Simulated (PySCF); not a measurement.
2,3-dihydrothiophene (C₄H₆S), SMILES C1CSC=C1. Atoms are numbered in the order given.

```xyz
11

C      1.0284    -0.9256     0.5582
C      1.2591     0.1389    -0.2404
S     -0.1857     0.9973    -0.7910
C     -1.2101     0.0541     0.4335
C     -0.4369    -1.2353     0.7637
H      1.8309    -1.5683     0.9490
H      2.2408     0.4924    -0.5878
H     -1.3221     0.6955     1.3323
H     -2.2120    -0.1269     0.0006
H     -0.7393    -2.0640     0.0793
H     -0.6698    -1.5779     1.7936
```

The structure is a stationary point at PBE-D3(BJ)/def2-SVP. Other conformers were not sampled.

Calculation: PBE/def2-TZVP (PySCF).

Atomic charges (e):

| atom | meta-Löwdin | IAO |
|---|---|---|
| C1 | -0.17 | -0.19 |
| C2 | -0.22 | -0.27 |
| S3 | [?] | 0.14 |
| C4 | -0.25 | -0.33 |
| C5 | -0.20 | -0.26 |
| H6 | [?] | 0.16 |
| H7 | [?] | 0.17 |
| H8 | [?] | 0.15 |
| H9 | [?] | 0.16 |
| H10 | 0.11 | 0.14 |
| H11 | 0.12 | 0.15 |

### Question
Fill in the missing entries. (Estimate from the structure and the level; the computed values follow.)

### Answer

- S3, meta-Löwdin: 0.09
- H6, meta-Löwdin: 0.13
- H7, meta-Löwdin: 0.14
- H8, meta-Löwdin: 0.12
- H9, meta-Löwdin: 0.13

Computed Mayer and Wiberg (Löwdin basis) orders of the bonds:
| bond | Mayer | Wiberg |
|---|---|---|
| C1–C2 | 1.88 | 2.02 |
| C2–S3 | 1.14 | 1.51 |
| S3–C4 | 1.04 | 1.32 |
| C1–C5 | 1.01 | 1.22 |
| C4–C5 | 1.02 | 1.24 |
| C1–H6 | 0.94 | 0.84 |
| C2–H7 | 0.93 | 0.87 |
| C4–H8 | 0.95 | 0.88 |
| C4–H9 | 0.95 | 0.89 |
| C5–H10 | 0.92 | 0.83 |
| C5–H11 | 0.94 | 0.84 |
